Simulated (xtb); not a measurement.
xtb input (GFN2-xTB):

```bash
xtb mol.xyz --gfn 2 --ohess tight --chrg 1 --uhf 1
```
mol.xyz:
```
3

Y      0.21460129    -0.29813079     0.72249041
O      1.24844789    -0.19427046    -0.82672806
F     -1.52763720     0.49392967     0.12358222
```

End of the output:

```
   ------------------------------------------------------------------------
    298.15    0.537919E-02    0.694945E-02    0.340215E-01   -0.270721E-01
   ------------------------------------------------------------------------

         :::::::::::::::::::::::::::::::::::::::::::::::::::::
         ::                  THERMODYNAMIC                  ::
         :::::::::::::::::::::::::::::::::::::::::::::::::::::
         :: total free energy          -9.412758282607 Eh   ::
         ::.................................................::
         :: total energy               -9.385686207527 Eh   ::
         :: zero point energy           0.001570261270 Eh   ::
         :: G(RRHO) w/o ZPVE           -0.028642336351 Eh   ::
         :: G(RRHO) contrib.           -0.027072075080 Eh   ::
         :::::::::::::::::::::::::::::::::::::::::::::::::::::

optimized geometry written to: xtbopt.xyz

           -------------------------------------------------
          | TOTAL ENERGY               -9.385686207527 Eh   |
          | TOTAL ENTHALPY             -9.378736761098 Eh   |
          | TOTAL FREE ENERGY          -9.412758282607 Eh   |
          | GRADIENT NORM               0.000092933416 Eh/α |
          | HOMO-LUMO GAP               2.042745250053 eV   |
           -------------------------------------------------

------------------------------------------------------------------------
------------------------------------------------------------------------
 total:
 SCF:
 ANC optimizer:
 analytical hessian:
```
